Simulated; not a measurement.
Results at the PBE0-D4/def2-TZVP geometry: size of the dipole moment (ωB97M-V/def2-TZVPP) 1.50 D; HOMO energy (PBE/def2-TZVPP) -6.60 eV; size of the dipole moment (B3LYP/def2-TZVPP) 1.49 D.

Each molecule was computed in one conformer, which needn't be the lowest.

(1) Which molecule gave them?
A. `C=C[SiH2][SiH2]F`
B. `C[C@H]1[SiH2][Si@@H]1F`
C. `CO[SiH2][SiH2]O`
D. `N[Si@H](F)C[Si@@H](N)F`

## Answers

(1) A. The others give `N[Si@H](F)C[Si@@H](N)F`: 2.04, -6.41, 2.06; `CO[SiH2][SiH2]O`: 1.84, -6.44, 1.84; `C[C@H]1[SiH2][Si@@H]1F`: 1.36, -5.74, 1.41.

B3LYP here is the variant with VWN-RPA as its local correlation; programs differ in this.

Wall-clock time of a run on species here: PBE0-D4/def2-TZVP vibrational analysis, 3.4 min. It ran on 4 threads of Arm Neoverse V1. Shared host; development build.
